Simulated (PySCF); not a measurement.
Name the molecule from its bond curve

A diatomic of charge 0 contains At. Its singlet curve at RHF-MP2 in a double-zeta basis (scalar-relativistic core potentials, PySCF), in eV from the separated fragments:

| R (Å) | E (eV) |
| --- | --- |
| 1.926 | -2.369 |
| 2.016 | -2.826 |
| 2.106 | -3.072 |
| 2.173 | -3.156 |
| 2.240 | -3.175 |
| 2.307 | -3.145 |
| 2.397 | -3.047 |
| 2.509 | -2.863 |
| 2.643 | -2.587 |
| 2.822 | -2.178 |

The fit gives ωe = 544 cm⁻¹ and the rotational constant Bₑ = 0.3242 cm⁻¹.

Task: Which atom is the partner?

Result: The minimum lies at 2.229 Å, so the reduced mass is 16.8576 u Å² cm⁻¹/(Bₑ·Re²) = 10.47 u. With At at 209.99 u the partner weighs about 11.0 u: B. The molecule is BAt.

Correlated steps freeze 5 core orbitals. Spin–orbit coupling is left out, which matters for elements this heavy, above all for dissociation energies.
